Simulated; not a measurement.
Ideal-gas functions of Cl2GeH4Si, SMILES `Cl[SiH](Cl)[GeH3]` at 400 K and 1 bar, from a frequency run at PBE0-D4/def2-TZVP.

Molar mass 175.63 g/mol, point group Cs (symmetry number 1), electronic degeneracy 1, moments of inertia 220.559, 414.259, 596.388 u Å². Harmonic wavenumbers (cm⁻¹, unscaled): 82, 96, 126, 190, 332, 457, 473, 536, 581, 744, 780, 806, 877, 877, 2155, 2165, 2172, 2241.

Use S(trans) = R[1.5 ln M + 2.5 ln T − 1.1517]; rotational temperatures θ = 24.2544 K / I; S(rot) = R[ln(√π/σ · √(T³/θAθBθC)) + 1.5]; for each mode x = 1.438777 ν̃/T, S = R[x/(eˣ − 1) − ln(1 − e⁻ˣ)] and H = RT x/(eˣ − 1); 1 cm⁻¹ = 0.0119627 kJ/mol; R = 8.31446 J/(mol·K).

Q: By hand: the entropy, in J/(mol·K).

A: Translation 179.4. Rotation: θ = 0.11, 0.0585, 0.0407 K, giving 126.2. Vibration, mode by mode: 18.50, 17.20, 14.97, 11.64, 7.32, 5.06, 4.83, 4.04, 3.55, 2.24, 2.02, 1.88, 1.53, 1.53, 0.03, 0.03, 0.03, 0.02, in all 96.4. Electronic 0.0. Sum 402.0 J/(mol·K).

Q: By hand: H − E and G − E in kJ/mol, counted from the electronic energy.

A: Zero-point energy ½ × 15690 × 0.0119627 = 93.8; thermal vibration 19.8; translation, rotation and pV give 4 RT = 13.3. H − E = 126.9 kJ/mol, and G − E = 126.9 − 400 × 402.0/1000 = -33.9 kJ/mol.

Vibration gives 24 % of the entropy, 50.7 J/(mol·K) of it from the modes under 150 cm⁻¹: soft modes count most, and the harmonic formula is weakest for them.

Wall-clock times of runs on this molecule (8 atoms): PBE0-D4/def2-TZVP relaxation, 17 s; PBE0-D4/def2-TZVP vibrational analysis, 1.8 min. They ran on 4 threads of Intel Xeon at 2.8 GHz. The hosts were shared with other jobs. The program was a development build.
